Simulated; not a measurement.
A set of 12 reactions (isomerisation), with CCSD(T)/CBS values in kJ/mol:

```csv
reaction,ΔE
`N[Si]1(F)COC1` → `C=C[Si](N)(O)F`,-235.5
`BOCO[SiH3]` → `OCOB[SiH3]`,106.1
`NB([SiH3])CF` → `CNB(F)[SiH3]`,-141.1
`C1[CH2][SnH2][O]1` → `C[C](=O)[SnH3]`,24.7
`OC[SiH2][SiH3]` → `C[SiH2]O[SiH3]`,-315.4
`C=NCC` → `C=CNC`,9.3
`BOC[SiH2]Cl` → `CB(Cl)[SiH2]O`,-39.5
`C[S][Sn][OH]` → `[OH][SnH]1[CH2][S]1`,179.5
`NC[SiH2]S[SiH3]` → `N[SiH2]CS[SiH3]`,-21.3
`FC1=C(S)[SiH2]1` → `FC1[SiH2]C1=S`,49.5
`CO[C]1=[CH][GeH2]1` → `C=[C]([GeH3])C=O`,-166.8
`O=C([SiH3])S` → `OC1[SiH2]S1`,-10.6
```

Computed with an electronic-structure code on PBE0-D4/def2-TZVP structures; ΔE is electronic, products minus reactants. CCSD(T)/CBS adds triple-zeta CCSD(T) − MP2 to the extrapolated MP2 energy (def2 sets, frozen cores). This one scheme is used for every species. Functionals use def2-TZVPP. B3LYP here is the variant with VWN-RPA as its local correlation; programs differ in this. def2 core potentials past Kr. For Ge, Sn outer-core shells are correlated without core-valence functions, which leaves a few kJ/mol of doubt a bond. Scalar relativity is left out up to krypton. Each species was taken in one conformer, which may not be the lowest.

(1) Give the mean, mean absolute and largest difference (level minus CCSD(T)/CBS, kJ/mol) for: PBE-D4, r2SCAN-D4, B3LYP-D4, ωB97X-V, ωB97M-V, B2PLYP, r2SCAN, PBE0, HF/def2-TZVPP, SCS-MP2/def2-TZVPP, CCSD/def2-TZVPP, HF/def2-QZVPP, HF/CBS(def2), MP2/CBS(def2). (Best estimate.)

The largest T1 diagnostic in the set is 0.017, for `O=C([SiH3])S` (customary mark 0.02).

CCSD(T)/CBS is a level of theory with its own doubt, and the functionals carry their triple-zeta basis error, so these figures describe this set and don't rank the functionals.

Results:

(1) The calculation gave: 
```csv
level,mean,mean absolute,largest
PBE-D4,6.0,17.4,45.7
r2SCAN-D4,1.3,8.5,-17.8
B3LYP-D4,2.8,11.0,36.9
ωB97X-V,4.4,6.9,26.2
ωB97M-V,2.1,5.1,-14.3
B2PLYP,1.3,7.5,21.3
r2SCAN,1.3,8.5,-17.8
PBE0,4.1,11.4,29.3
HF/def2-TZVPP,-1.7,20.1,-34.2
SCS-MP2/def2-TZVPP,0.6,6.7,-14.6
CCSD/def2-TZVPP,-0.2,4.2,-12.4
HF/def2-QZVPP,-1.7,20.7,-35.8
HF/CBS(def2),-1.7,20.7,-36.3
MP2/CBS(def2),-0.6,6.5,-17.6
```

Wall times of runs on species here (8 to 14 atoms): PBE-D4/def2-TZVPP single point (24 runs), 1.9 to 9.5 s each on 2 to 4 threads, plus one NVIDIA H100 GPU for 2 of the runs; wB97X-V/def2-TZVPP single point (24 runs), 2.1 to 28 s each on 2 to 4 threads, plus one NVIDIA H100 GPU for 2 of the runs; MP2/def2-QZVPP single point (23 runs), 3.6 to 90 s each on 2 to 4 threads, plus one NVIDIA H100 GPU for 2 of the runs; PBE0-D4/def2-TZVP vibrational analysis (12 runs), 93 s to 8.4 min each on 2 to 4 threads. They ran on various AMD EPYC, Arm Neoverse and Intel Xeon processors (where recorded). Some hosts and some GPUs were shared with other jobs. The program was a development build.
